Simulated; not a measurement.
Reactions of GeH₈OSi₂, SMILES `[SiH3][SiH2][O][GeH3]`.

Calculated with an electronic-structure code (gas phase, PBE0-D4/def2-TZVP geometries, no zero-point term in ΔE). CCSD(T)/CBS is the MP2 limit (def2-TZVPP, def2-QZVPP) plus CCSD(T) − MP2 in def2-TZVPP, frozen cores. This one scheme is used for every species. Functionals use def2-TZVPP. B3LYP here is the variant with VWN-RPA as its local correlation; programs differ in this. Open shells (•) are unrestricted, without spin–orbit coupling. def2 core potentials past Kr. For Ge, In outer-core shells are correlated without core-valence functions, which leaves a few kJ/mol of doubt a bond. Scalar relativity is left out up to krypton. Each species was taken in one conformer, which may not be the lowest.

```csv
reaction,CCSD(T)/CBS(def2) (kJ/mol)
`[SiH3][SiH2][O][GeH3]` + HCl → `Cl[SiH2][O][GeH3]` + SiH₄,?
`[SiH3][SiH2][O][GeH3]` → `O[SiH2][SiH3]` + `[GeH2]`,207
`[SiH3][SiH2][O][GeH3]` + `NC1=C[SiH2]1` → `[GeH3][NH]C1=C[SiH2]1` + `O[SiH2][SiH3]`,25
`[SiH3][SiH2][O][GeH3]` → `O[SiH2][SiH2][GeH3]`,11
`[SiH3][SiH2][O][GeH3]` → `[O][GeH3]`• + `[SiH2][SiH3]`•,?
`[SiH3][SiH2][O][GeH3]` + `[OH][GeH]([F])[SH]` → `[OH][GeH]([F])[S][SiH3]` + `[SiH3][O][GeH3]`,-68
`[SiH3][SiH2][O][GeH3]` → `O[SiH]([SiH3])[GeH3]`,?
`[SiH3][SiH2][O][GeH3]` + `[OH][In]([F])[SH]` → `[F][In]([SH])[O][SiH3]` + `[SiH3][O][GeH3]`,-105
`[SiH3][SiH2][O][GeH3]` + `CF` → `F[SiH3]` + `C[SiH2][O][GeH3]`,-238
`[SiH3][SiH2][O][GeH3]` + `OCF` → `FCO[SiH2][SiH3]` + `[OH][GeH3]`,22
```

Question: Fill in the missing values. (Estimate.)

Answer: The calculation gave: `[SiH3][SiH2][O][GeH3]` + HCl → `Cl[SiH2][O][GeH3]` + SiH₄: -121.0 kJ/mol; `[SiH3][SiH2][O][GeH3]` → `[O][GeH3]`• + `[SiH2][SiH3]`•: +531.0 kJ/mol; `[SiH3][SiH2][O][GeH3]` → `O[SiH]([SiH3])[GeH3]`: +18.5 kJ/mol.

Largest T1 diagnostic: 0.016, for `[OH][In]([F])[SH]`.

Wall times of runs on species here (2 to 12 atoms): PBE0-D4/def2-TZVPP single point (23 runs), 0.2 to 7.5 s each; PBE0-D4/def2-TZVP vibrational analysis (18 runs), 1.5 s to 7.6 min each. They ran on 2 to 4 threads of various AMD EPYC, Arm Neoverse and Intel Xeon processors (where recorded). Some hosts were shared, so the times are rough. The program was a development build.
